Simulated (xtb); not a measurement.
xtb input:

```bash
xtb mol.xyz --gfn 1 --sp --chrg 1 --uhf 0
```
mol.xyz:
```
4

H     -0.00644574    -0.10946203    -1.95909442
Si     0.00777314     0.04938620    -0.50151211
N     -0.01415663    -0.08751590     0.99751557
H     -0.00328183     0.03066650     1.99765498
```

Task: Predict the final energy.

Result: -5.58183 Eh (GFN1-xTB).
